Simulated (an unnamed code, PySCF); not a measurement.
Isomers of CH5NSi2. All species are isolated molecules in the gas phase. One relaxed conformer stands for each flexible species; it need not be the lowest. Strings in code marks are SMILES.

Quantity: vertical ionisation energy (energy after one electron is removed minus that of the parent at the parent's geometry), in eV. The restricted reference of `[SiH2]=CN=[SiH2]`, `N=C=[SiH][SiH3]` and `N[SiH]=C=[SiH2]` is unstable towards unrestricted orbitals.

Level 1: frozen-core CCSD(T)/cc-pVTZ // B3LYP-D3(BJ)/def2-TZVP (unnamed code)
Level 2: PBE-D3(BJ)/def2-TZVP // B3LYP-D3(BJ)/def2-TZVP (PySCF)
Level 3: SVWN5/6-31G* // B3LYP-D3(BJ)/def2-TZVP (PySCF)
Level 4: HF/6-31G* // B3LYP-D3(BJ)/def2-TZVP (PySCF)

```tsv
species	level 2	level 3	level 4
`[SiH2]=CN=[SiH2]` (Si–C–N–Si torsion 180°)	7.31	7.47	5.75
`N[SiH]=C=[SiH2]`	7.60	7.65	6.06
`N=C=[SiH][SiH3]`	8.04	8.11	6.86
`C=[SiH]N=[SiH2]` (C–Si–N–Si torsion 32°)	7.60	7.72	5.81
`C1=[SiH][SiH2]N1`	7.60	7.68	6.21
```

Q: What does level 1 give for each?

A: 
- `[SiH2]=CN=[SiH2]` (Si–C–N–Si torsion 180°): 7.31
- `N[SiH]=C=[SiH2]`: 7.63
- `N=C=[SiH][SiH3]`: 7.97
- `C=[SiH]N=[SiH2]` (C–Si–N–Si torsion 32°): 7.53
- `C1=[SiH][SiH2]N1`: 7.50
